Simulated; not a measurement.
Reactions of `[Cl][Ge]([Cl])([Cl])[Br]`.

Isolated molecules relaxed with PBE0-D4/def2-TZVP; ΔE leaves out vibrations. CCSD(T)/CBS is the MP2 limit (def2-TZVPP, def2-QZVPP) plus CCSD(T) − MP2 in def2-TZVPP, frozen cores. This one scheme is used for every species. Double bonds are as drawn, so ΔE can hold a change between cis and trans. def2 core potentials past Kr. For Br, Ge, Hf, I, In outer-core shells are correlated without core-valence functions, which leaves a few kJ/mol of doubt a bond. Scalar relativity is left out up to krypton. One conformer a species, not always the lowest.

```tsv
reaction	CCSD(T)/CBS(def2) (kcal/mol)
`[Cl][Ge]([Cl])([Cl])[Br]` + `F/C=C(/F)I` → `[Cl][Ge]([Cl])([Cl])[I]` + `F/C=C(\F)Br`	1.0
`[Cl][Ge]([Cl])([Cl])[Br]` + `CC(C)N` → `CC(C)[NH][Ge]([Cl])([Cl])[Cl]` + HBr	?
`[Cl][Ge]([Cl])([Cl])[Br]` + `O[SiH2]N[SiH](O)Cl` → `[Cl][GeH]([Cl])[Br]` + `O[Si@@H](Cl)N[Si@@H](O)Cl`	?
`[Cl][Ge]([Cl])([Cl])[Br]` + `C[N](C)[InH][SH]` → `[Cl][GeH]([Cl])[Br]` + `C[N](C)[In]([SH])[Cl]`	-13.9
`[Cl][Ge]([Cl])([Cl])[Br]` + `[CH3][GeH2][SH]` → `[SH][Ge]([Cl])([Cl])[Cl]` + `[CH3][GeH2][Br]`	-4.1
`[Cl][Ge]([Cl])([Cl])[Br]` + NH₃ → `[NH2][Ge]([Cl])([Cl])[Cl]` + HBr	?
`[Cl][Ge]([Cl])([Cl])[Br]` + `N#CC(F)(F)F` → `N#[C][Ge]([Cl])([Cl])[Cl]` + `FC(F)(F)Br`	19.6
`[Cl][Ge]([Cl])([Cl])[Br]` + `CC(C)[NH][Hf]([Cl])([Cl])[Cl]` → `CC(C)[NH][Ge]([Cl])([Cl])[Cl]` + `[Cl][Hf]([Cl])([Cl])[Br]`	-8.1
`[Cl][Ge]([Cl])([Cl])[Br]` + `COB(N)S` → `[NH2][Ge]([Cl])([Cl])[Cl]` + `COB(S)Br`	14.9
```

(1) Fill in the missing values. (Estimate.)

Largest T1 diagnostic: 0.015, for `C[N](C)[InH][SH]`.

Answers

(1) Computed: `[Cl][Ge]([Cl])([Cl])[Br]` + `CC(C)N` → `CC(C)[NH][Ge]([Cl])([Cl])[Cl]` + HBr: +9.5 kcal/mol; `[Cl][Ge]([Cl])([Cl])[Br]` + `O[SiH2]N[SiH](O)Cl` → `[Cl][GeH]([Cl])[Br]` + `O[Si@@H](Cl)N[Si@@H](O)Cl`: -13.6 kcal/mol; `[Cl][Ge]([Cl])([Cl])[Br]` + NH₃ → `[NH2][Ge]([Cl])([Cl])[Cl]` + HBr: +12.0 kcal/mol.

Wall times of runs on species here (2 to 16 atoms): PBE0-D4/def2-TZVPP single point (24 runs), 0.46 to 10 s each on 2 to 5 threads, plus one NVIDIA H100 GPU for 6 of the runs; PBE0-D4/def2-TZVP vibrational analysis (19 runs), 3.5 s to 6.7 min each on 2 to 5 threads, plus one NVIDIA H100 GPU for 2 of the runs. They ran on various AMD EPYC, Arm Neoverse and Intel Xeon processors (where recorded). Some hosts and some GPUs were shared, and the program was a development build.
